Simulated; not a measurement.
Task: Species: Cm. Configuration: [Rn] 5f7 6d1 7s2. All-electron calculation, scalar-relativistic Kohn-Sham, PW91, spin-unpolarised, spherical densities, point nucleus. Program: a radial shooting solver on a logarithmic mesh with Libxc functionals. Some entries of the table are withheld. Estimate them.

orbital  occ.  eigenvalue (hartree)  <r> (bohr)  r(max) (bohr)
1s          2             -4740.471     0.01277       0.007486
2s          2             -901.1660     0.05362        0.04511
2p          6             -735.9690     0.05065        0.03909
3s          2             -230.7359      0.1385         0.1281
3p          6                   (1)         (2)         0.1321
3d         10             -148.8511      0.1312         0.1082
4s          2             -60.35684      0.2986         0.2846
4p          6             -45.58516      0.3238            (3)
4d         10             -31.69053      0.3351         0.3092
4f         14             -17.28801      0.3275         0.2663
5s          2             -13.76042      0.6127         0.5847
5p          6              -9.09737      0.6922         0.6522
5d         10                   (4)      0.8043         0.7311
6s          2              -2.06186       1.343          1.230
6p          6              -0.95514       1.682          1.483
5f          7              -0.25110       1.231         0.9169
7s          2              -0.16806       3.817          3.238
6d          1                   (5)       3.203          2.251

Result: 
(1) 3p eigenvalue (hartree): -185.3891
(2) 3p <r> (bohr): 0.1439
(3) 4p r(max) (bohr): 0.3065
(4) 5d eigenvalue (hartree): -4.44963
(5) 6d eigenvalue (hartree): -0.07547

Timing: the calculation behind this needed 0.24 s on one thread (processor not recorded).
